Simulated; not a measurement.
Ionisation ladder of ruthenium, from Ru to Ru2+. Each ion is in the ground configuration listed by NIST, and IE = E(next ion) - E(this ion). All-electron calculation, scalar-relativistic Kohn-Sham, PBE, spin-polarised, spherical densities, finite nucleus; open shells are filled with parallel spins first (spin-orbit coupling, left out, can overturn this in heavy ions); Fermi nuclear charge, rms radius 4.4809 fm. Program: a radial shooting solver on a logarithmic mesh with Libxc functionals.

| species | configuration | E (hartree) | IE, Delta-SCF (eV) | -e(HOMO) (eV) | HOMO | <r> HOMO (bohr) | IE, NIST (eV) | kind | error (eV) |
|---|---|---|---|---|---|---|---|---|---|
| Ru | [Kr] 4d7 5s1 | -4530.74963 | 7.778 | 3.839 | 4d down | 1.73 | 7.361 | exp. | +0.417 |
| Ru+ | [Kr] 4d7 | -4530.46380 | 16.717 | 11.383 | 4d down | 1.67 | 16.8 | semi-emp. | -0.043 |
| Ru2+ | [Kr] 4d6 | -4529.84944 | 28.429 | 22.335 | 4d down | 1.54 | 28.470 | semi-emp. | -0.041 |

Reference values: NIST Atomic Spectra Database (exp. = measured, semi-emp. = semi-empirical, theory = theoretical value adopted there). Errors are taken from the NIST values before rounding. The ionisation energy per charge of the ion left behind rises most, in proportion, at Ru2+ ([Kr] 4d6), from 8.359 to 9.476 eV. Against the entries that are not theoretical the mean signed error is +1.8 % and the largest +5.7 %. Open shells are spherical and high-spin; term and fine-structure splittings are not resolved.

Time and hardware: 4 timed runs behind this needed 0.22 to 4.7 s of wall time each, on one thread (processor not recorded).
